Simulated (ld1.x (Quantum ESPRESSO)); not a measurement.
**Reading a pseudo-wave (astatine (At))**

Columns: radius, all-electron u(r) and pseudo u(r) of the 6p shell (level -14.47 eV) of astatine in the configuration [Xe] 4f14 5d10 6s2 6p4; PBE, scalar-relativistic, TM scheme, ld1.x (Quantum ESPRESSO) 7.5.

| r (bohr) | all-electron | pseudo |
| --- | --- | --- |
| 0.105 | -0.1464 | 0.0022 |
| 0.210 | 0.0719 | 0.0089 |
| 0.315 | 0.2271 | 0.0201 |
| 0.420 | 0.0574 | 0.0364 |
| 0.525 | -0.1776 | 0.0579 |
| 0.630 | -0.3246 | 0.0853 |
| 0.735 | -0.3547 | 0.1191 |
| 0.840 | -0.2921 | 0.1597 |
| 0.945 | -0.1728 | 0.2073 |
| 1.050 | -0.0279 | 0.2620 |
| 1.155 | 0.1208 | 0.3227 |
| 1.260 | 0.2598 | 0.3880 |
| 1.365 | 0.3821 | 0.4554 |
| 1.470 | 0.4847 | 0.5215 |
| 1.575 | 0.5672 | 0.5829 |
| 1.680 | 0.6307 | 0.6360 |
| 1.785 | 0.6769 | 0.6782 |
| 1.890 | 0.7079 | 0.7081 |
| 1.995 | 0.7258 | 0.7258 |
| 2.100 | 0.7326 | 0.7326 |
| 2.205 | 0.7302 | 0.7302 |
| 2.310 | 0.7203 | 0.7203 |
| 2.415 | 0.7044 | 0.7044 |
| 2.520 | 0.6837 | 0.6837 |
| 2.625 | 0.6595 | 0.6595 |
| 2.730 | 0.6327 | 0.6327 |

**Question.** How many radial nodes do the two functions have?

**Answer.** The all-electron 6p function has n − l − 1 = 4 (the table is too coarse to show those close to the nucleus); the pseudo-wave has 0, since the states of the same l below it are removed with the core.

**Question.** At about which radius was the pseudo-wave matched?

**Answer.** 2.10 bohr. The columns agree to 0.0005 from 1.89 bohr on; several derivatives are matched, so the curves merge somewhat inside the radius.

**Question.** Is the pseudo-wave norm-conserving?

**Answer.** Yes: the TM scheme keeps the norm inside the radius equal to the all-electron one, which fixes the energy derivative of the logarithmic derivative at the level.

Cost: the calculation behind this took 1.4 s of wall time on one thread (processor not recorded).
